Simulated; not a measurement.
Reaction (formal exchange of groups at the Si–C bond): `C[Si](N)(O)F` + `C=CCCF` → `C=C[Si](N)(O)F` + `CCCF`

Isolated molecules relaxed with PBE0-D4/def2-TZVP; ΔE leaves out vibrations. CCSD(T)/CBS is the MP2 limit (def2-TZVPP, def2-QZVPP) plus CCSD(T) − MP2 in def2-TZVPP, frozen cores. Functionals use def2-TZVPP. B3LYP here is the variant with VWN-RPA as its local correlation; programs differ in this. HSE06 is defined as in plane-wave codes. One conformer a species, not always the lowest.

Task: Is it downhill or uphill in electronic energy at CCSD(T)/CBS, and by how much? (Estimate.)

Result: the program gave: Uphill: ΔE = +2.9 kcal/mol.

Task: What do these levels give: B97M-V, B3LYP-D4, HSE06-D4, CAM-B3LYP-D4, B2PLYP, PBE, revPBE, BLYP, HF/def2-QZVPP, HF/CBS(def2), MP2/CBS(def2), CCSD/CBS(def2)? (An estimate is asked.)

Result: Computed: B97M-V 3.4, B3LYP-D4 2.9, HSE06-D4 3.4, CAM-B3LYP-D4 3.4, B2PLYP 3.2, PBE 3.6, revPBE 3.5, BLYP 3.4, HF/def2-QZVPP 2.7, HF/CBS(def2) 2.7, MP2/CBS(def2) 3.4, CCSD/CBS(def2) 3.1 kcal/mol.

Largest T1 diagnostic among the species: 0.011.

Leaving LDA and LC-ωPBE aside and taking each functional with its dispersion term where it has one, the values, not all of them listed here, spread over 0.8 kcal/mol, from BLYP-D4 to r2SCAN0-D4. LDA lies +0.8 kcal/mol from PBE without D4.

Wall times of runs on species here (11 to 12 atoms): BLYP-D4/def2-TZVPP single point (4 runs), 1 to 2.9 s each; r2SCAN0-D4/def2-TZVPP single point (4 runs), 2.1 to 9.5 s each; HSE06-D4/def2-TZVPP single point, 8.5 s; PBE0-D4/def2-TZVP vibrational analysis (4 runs), 71 s to 3.8 min each. They ran on 4 threads of Intel Xeon 6975P-C or Intel Xeon Platinum 8175M (where recorded). Some hosts were shared, and the program was a development build.
